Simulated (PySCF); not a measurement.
Screening by computed properties: pick the candidate that meets the target.

All species are isolated and taken at one optimised geometry, non-relativistic unless stated; the electronic structure was computed with PySCF and density fitting.

The conformers computed, where there is a choice (atom-mapped SMILES and torsion angles):
- `[CH3:1][C:2]1=[CH:3][CH2:4][Si@:5]1([CH3:6])[OH:7]`: H–O7–Si5–C4 -43°
- `[CH2:1]=[CH:2][CH2:3][Si@@H:4]([Cl:5])/[N:6]=[CH:7]/[C:8]#[N:9]`: C1–C2–C3–Si4 -104°, C2–C3–Si4–Cl5 179°, C3–Si4–N6–C7 114°
- `[CH:1]#[C:2][P:3]([CH3:4])[CH:5]([CH3:6])[CH3:7]`: C2–P3–C5–C6 -70°
- `[SiH3:1][O:2][c:3]1[cH:4][n:5][s:6][n:7]1`: Si1–O2–C3–C4 180°
- `[O:1]=[N+:2]([O-:3])[c:4]1[cH:5][cH:6][cH:7][c:8]([F:9])[cH:10]1`: O1–N2–C4–C5 180°

The conformers of `CC1=CCCP1C` aren't listed.

(1) Wanted: HOMO–LUMO gap between 5.6 eV and 7 eV (PBE0/def2-SVPD) and electronic spatial extent ⟨r²⟩ about the centre of nuclear charge below 1100 bohr² (PBE0/def2-SVPD), at GFN2-xTB geometries. Which candidate meets both?
A. `[SiH3]Oc1cnsn1`
B. `C#CP(C)C(C)C`
C. `c1c(F)cc(cc1)[N+]([O-])=O`
D. `C(/C#N)=N\[Si@H](Cl)CC=C`
E. `CC1=CC[Si@]1(C)O`

(2) Wanted: dipole moment above 1.5 D (PBE0/def2-SVPD) and static isotropic polarisability above 110 au (PBE0/def2-SVPD), at GFN2-xTB geometries. Which candidate meets both?
A. `CC1=CC[Si@]1(C)O`
B. `C=CC[Si@@H](Cl)/N=C/C#N`
C. `[SiH3]OC1=NSN=C1`
D. `P(C(C)C)(C#C)C`

(3) Wanted: lowest triplet excitation (Tamm–Dancoff) between 3.5 eV and 4.15 eV (TDA PBE0/def2-SVPD) and HOMO energy below -6.5 eV (PBE0/def2-SVPD), at GFN2-xTB geometries. Which candidate meets both?
A. `CC1=CCCP1C`
B. `C#CP(C)C(C)C`
C. `C1(C)=CC[Si@]1(C)O`
D. `[SiH3]Oc1cnsn1`
E. `C=CC[Si@@H](Cl)/N=C/C#N`
F. `O=[N+]([O-])C1=CC=CC(F)=C1`

Results:

(1) B. Computed values:
```csv
species,HOMO–LUMO gap,electronic spatial extent ⟨r²⟩ about the centre of nuclear charge
C(/C#N)=N\[Si@H](Cl)CC=C,4.82 eV,2186 bohr²
c1c(F)cc(cc1)[N+]([O-])=O,5.23 eV,1418 bohr²
[SiH3]Oc1cnsn1,5.88 eV,1156 bohr²
C#CP(C)C(C)C,6.83 eV,1050 bohr²
CC1=CC[Si@]1(C)O,7.12 eV,979 bohr²
```

(2) B. Computed values:
| species | dipole moment | static isotropic polarisability |
| --- | --- | --- |
| CC1=CC[Si@]1(C)O | 0.74 D | 86.1 au |
| P(C(C)C)(C#C)C | 1.40 D | 97.7 au |
| [SiH3]OC1=NSN=C1 | 1.59 D | 81.2 au |
| C=CC[Si@@H](Cl)/N=C/C#N | 3.68 D | 114.0 au |

(3) D. Computed values:
```
                   species  lowest triplet excitation (Tamm–Dancoff)  HOMO energy
   C=CC[Si@@H](Cl)/N=C/C#N                                   2.88 eV     -7.62 eV
O=[N+]([O-])C1=CC=CC(F)=C1                                   3.33 eV     -8.14 eV
            [SiH3]Oc1cnsn1                                   3.61 eV     -7.39 eV
                CC1=CCCP1C                                   4.07 eV     -6.28 eV
        C1(C)=CC[Si@]1(C)O                                   4.23 eV     -7.07 eV
              C#CP(C)C(C)C                                   4.70 eV     -6.69 eV
```

Time and hardware: 6 timed runs behind this (TDDFT PBE0/def2-SVPD; inputs of 11 to 18 atoms) took 22 to 96 s of wall time each (median 41 s), on one thread of various Arm Neoverse processors (where recorded). Some hosts were shared with other jobs, which can slow a run.
